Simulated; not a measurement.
Task: Coulomb parameter of the 5f shell of the berkelium ion Bk3+ in the model configuration [Rn] 5f6.5 7p1.5, as a second difference U = [E(n + 0.5) + E(n - 0.5) - 2 E(n)] / (0.5)^2 with all orbitals relaxed. "Bare": the charge of the atom changes with n. "Screened": the 7p shell takes up the change at fixed total charge, which measures U(5f,5f) + U(7p,7p) - 2 U(5f,7p). All-electron calculation, Dirac Kohn-Sham, PBE, spin-unpolarised, spherical densities, finite nucleus; open shells are shared between the two j in proportion to 2j + 1; Fermi nuclear charge, rms radius 5.82 fm (estimated from 0.836 A^(1/3) + 0.57 fm). Program: a radial shooting solver on a logarithmic mesh with Libxc functionals. Estimate both.

Result: U(bare) = 15.773 eV, U(screened by 7p) = 6.044 eV.

Cost: 5 timed runs behind this took 0.19 to 0.2 s of wall time each (median 0.19 s), on one thread (processor not recorded).
